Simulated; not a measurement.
Total energies of C13H30Si13, a nanocrystal cut from zinc blende SiC (hydrogen-capped) from the program at PBE0-D4/def2-SVP, gas phase (1 Eh = 27.2114 eV = 2625.5 kJ/mol). The reference geometry is relaxed at PBE-D4/def2-SVP.

Cartesian coordinates in Å:
```
Si 0.499 0.927 2.134
Si -1.274 2.965 0.579
Si 1.821 3.400 0.763
Si 2.283 0.541 -0.398
Si 0.515 2.577 -1.961
Si -2.582 0.488 1.962
Si -0.792 -1.549 3.526
Si 0.976 -1.935 0.983
Si -2.103 -2.382 0.807
Si -0.788 0.098 -0.570
Si 0.992 -0.287 -3.112
Si -0.318 -2.769 -1.727
Si 2.775 -2.323 -1.537
C 0.278 2.757 1.660
C -1.035 0.270 3.048
C -2.792 2.316 1.509
C 0.755 -0.094 0.546
C -0.995 1.943 -0.998
C 2.026 2.378 -0.821
C 2.505 -0.497 -1.977
C 0.759 1.546 -3.531
C -2.306 -0.540 0.388
C -0.568 -2.535 1.920
C 1.225 -2.924 -0.624
C -1.842 -3.381 -0.781
C -0.516 -0.928 -2.152
H 1.711 0.784 3.024
H -1.459 4.422 0.223
H 3.039 3.259 1.643
H 1.664 4.864 0.429
H 3.508 0.395 0.473
H 0.327 4.035 -2.313
H -3.801 -0.015 2.699
H 0.420 -1.704 4.412
H -1.989 -2.057 4.293
H 2.192 -2.099 1.865
H -3.324 -2.880 1.547
H 1.182 -1.095 -4.375
H -0.127 -3.573 -2.992
H 3.995 -2.479 -0.663
H 2.999 -3.139 -2.788
H 0.142 3.342 2.598
H -1.164 0.868 3.979
H -2.950 2.915 2.433
H -3.699 2.443 0.879
H -1.895 2.044 -1.647
H 2.932 2.738 -1.361
H 3.409 -0.123 -2.512
H 1.646 1.919 -4.090
H -0.122 1.668 -4.198
H -3.198 -0.424 -0.270
H -0.418 -3.608 2.180
H 1.365 -3.995 -0.352
H -1.720 -4.458 -0.531
H -2.742 -3.296 -1.428
H -1.420 -0.810 -2.795
```

| state | geometry | energy (Eh) |
| --- | --- | --- |
| charge 0 singlet | reference | -4273.70867 |
| charge 1 doublet | reference | -4273.39674 |
| charge -1 doublet | reference | -4273.68572 |
| charge -1 doublet | relaxed at PBE-D4/def2-SVP | -4273.69276 |
| free Si atom (triplet) | – | -289.15194 |
| free C atom (triplet) | – | -37.76066 |
| free H atom (doublet) | – | -0.50029 |

Single mean-field runs in def2-SVP are fitted with def2-universal-jkfit.

(1) Work out the vertical ionisation energy to the doublet.

(2) Work out the vertical electron affinity, to the doublet.

(3) Give the fundamental gap IE − EA, the Mulliken electronegativity (IE + EA)/2 and the hardness (IE − EA)/2.

(4) How much does the charge -1 doublet relax, and what is the adiabatic electron affinity?

(5) What is the binding energy per atom against free atoms?

(1) E(charge 1 doublet) − E(charge 0 singlet) = -4273.39674 − (-4273.70867) = 0.31193 Eh = 8.49 eV. For comparison, −ε of the highest occupied level is 7.29 eV at this level, 1.20 eV less.

(2) E(charge 0 singlet) − E(charge -1 doublet) = -4273.70867 − (-4273.68572) = -0.02295 Eh = -0.62 eV; negative, so the extra electron isn't bound. The basis lacks diffuse functions, which makes affinities too small.

(3) From the values in Eh: IE − EA = 0.31193 − (-0.02295) = 0.33488 Eh = 9.11 eV; (IE + EA)/2 = 3.93 eV; (IE − EA)/2 = 4.56 eV. The HOMO–LUMO gap of the same run is 6.98 eV, 2.13 eV smaller than the fundamental gap.

(4) Relaxation: -4273.68572 − (-4273.69276) = 0.00704 Eh = 0.19 eV. Adiabatic electron affinity: -0.01591 Eh = -0.43 eV, without zero-point energy. 

(5) Atoms: 13 × (-289.15194) + 13 × (-37.76066) + 30 × (-0.50029) = -4264.87250 Eh. Binding: -4264.87250 − (-4273.70867) = 8.83617 Eh = 240.44 eV, or 4.29 eV for each of 56 atoms (no zero-point energy, no counterpoise term).

At PBE0-D4/def2-SVP the highest occupied level of the charge -1 doublet lies above zero (up to 1.75 eV). By energy differences it is unbound by 0.62 eV (vertical, to the charge 0 singlet, at PBE0-D4/def2-SVP) and held by the finite basis. At PBE0-D4/def2-SVP the highest occupied level of the relaxed charge -1 doublet lies above zero (up to 1.26 eV). By energy differences, losing it releases 0.43 eV (each at its own geometry, to the charge 0 singlet, at PBE0-D4/def2-SVP).

Run times: 4 timed runs behind this (PBE0-D4/def2-SVP single point; inputs of 56 atoms) took 12 to 39 s of wall time each, on one NVIDIA H100 GPU, with 2 threads of AMD EPYC 7R13. Launch command: `dft run in.yaml --threads 2 --pin off --events-out ev --progress --plain --max-ram 32768MiB --backend cuda --devices 0, --max-vram 18GiB`. The hosts and some GPUs were shared, and the program was a development build.
